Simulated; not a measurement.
The numbers below are computed, except where a source is named.
All-electron atom: Bh1.25+ in [Rn] 5f14 7s(up 0.5, down 0.5) 6d(up 2.5, down 2.25) (fractional occupations, a model configuration).

Code: a radial shooting solver on a logarithmic mesh with Libxc functionals. Model: scalar-relativistic Kohn-Sham, r2SCAN, spin-polarised, spherical densities, finite nucleus; meta-GGA in the generalised Kohn-Sham scheme; Fermi nuclear charge, rms radius 5.97 fm (estimated from 0.836 A^(1/3) + 0.57 fm).

Energy parts (eV):
total: -1128850.39
kinetic: 1439882.97
electron-nucleus: -2958916.59
Hartree: 407180.65
exchange-correlation: -16997.42

Orbitals (lengths in bohr, moments of r in powers of bohr; <r^-3> diverges for s and p1/2):
| orbital | occ. | eigenvalue (eV) | <1/r> | <r> | <r^-3> | <r^2> |
|---|---|---|---|---|---|---|
| 1s up | 1 | -170047.7 | 166.9 | 0.01069 | - | 0.0001649 |
| 1s down | 1 | -170047.7 | 166.9 | 0.01069 | - | 0.0001649 |
| 2s up | 1 | -33904.67 | 39.44 | 0.04482 | - | 0.002411 |
| 2s down | 1 | -33904.66 | 39.44 | 0.04482 | - | 0.002411 |
| 2p up | 3 | -26275.75 | 29.47 | 0.04411 | 93310 | 0.002397 |
| 2p down | 3 | -26275.75 | 29.47 | 0.04411 | 93310 | 0.002397 |
| 3s up | 1 | -8989.723 | 14.23 | 0.1164 | - | 0.01558 |
| 3s down | 1 | -8989.722 | 14.23 | 0.1164 | - | 0.01558 |
| 3p up | 3 | -6934.174 | 11.51 | 0.1246 | 24110 | 0.01807 |
| 3p down | 3 | -6934.173 | 11.51 | 0.1246 | 24110 | 0.01807 |
| 3d up | 5 | -5557.437 | 10.43 | 0.1146 | 2256 | 0.01534 |
| 3d down | 5 | -5557.432 | 10.43 | 0.1146 | 2256 | 0.01534 |
| 4s up | 1 | -2511.651 | 6.227 | 0.2488 | - | 0.06988 |
| 4s down | 1 | -2511.646 | 6.227 | 0.2488 | - | 0.06988 |
| 4p up | 3 | -1843.671 | 5.200 | 0.2754 | 6859 | 0.08609 |
| 4p down | 3 | -1843.667 | 5.200 | 0.2754 | 6859 | 0.08609 |
| 4d up | 5 | -1316.669 | 4.666 | 0.2845 | 601.7 | 0.09296 |
| 4d down | 5 | -1316.664 | 4.666 | 0.2845 | 601.7 | 0.09296 |
| 4f up | 7 | -809.4507 | 4.312 | 0.2720 | 140.3 | 0.08551 |
| 4f down | 7 | -809.4451 | 4.312 | 0.2720 | 140.3 | 0.08551 |
| 5s up | 1 | -624.7882 | 2.908 | 0.4983 | - | 0.2775 |
| 5s down | 1 | -624.7702 | 2.908 | 0.4983 | - | 0.2775 |
| 5p up | 3 | -407.4983 | 2.425 | 0.5705 | 1853 | 0.3650 |
| 5p down | 3 | -407.4843 | 2.425 | 0.5705 | 1853 | 0.3650 |
| 5d up | 5 | -220.0090 | 2.061 | 0.6493 | 141.3 | 0.4779 |
| 5d down | 5 | -219.9985 | 2.061 | 0.6493 | 141.3 | 0.4779 |
| 5f up | 7 | -47.4493 | 1.577 | 0.8295 | 21.58 | 0.8128 |
| 5f down | 7 | -47.4205 | 1.577 | 0.8291 | 21.60 | 0.8118 |
| 6s up | 1 | -109.7227 | 1.278 | 1.056 | - | 1.246 |
| 6s down | 1 | -109.6622 | 1.279 | 1.056 | - | 1.245 |
| 6p up | 3 | -55.4795 | 0.9785 | 1.331 | 320.2 | 1.991 |
| 6p down | 3 | -55.3302 | 0.9797 | 1.330 | 321.2 | 1.987 |
| 6d up | 2.5 | -14.3993 | 0.6269 | 2.045 | 11.90 | 4.864 |
| 6d down | 2.25 | -14.1992 | 0.6261 | 2.050 | 11.89 | 4.891 |
| 7s up | 0.5 | -16.3852 | 0.4717 | 2.681 | - | 8.056 |
| 7s down | 0.5 | -16.2189 | 0.4695 | 2.691 | - | 8.117 |

The highest occupied level is 6d down at -14.199 eV. The electron density at the nucleus is 2.566e+07 e/bohr^3 (large components only).

Timing: the calculation behind this took 0.45 s of wall time on one thread (processor not recorded).
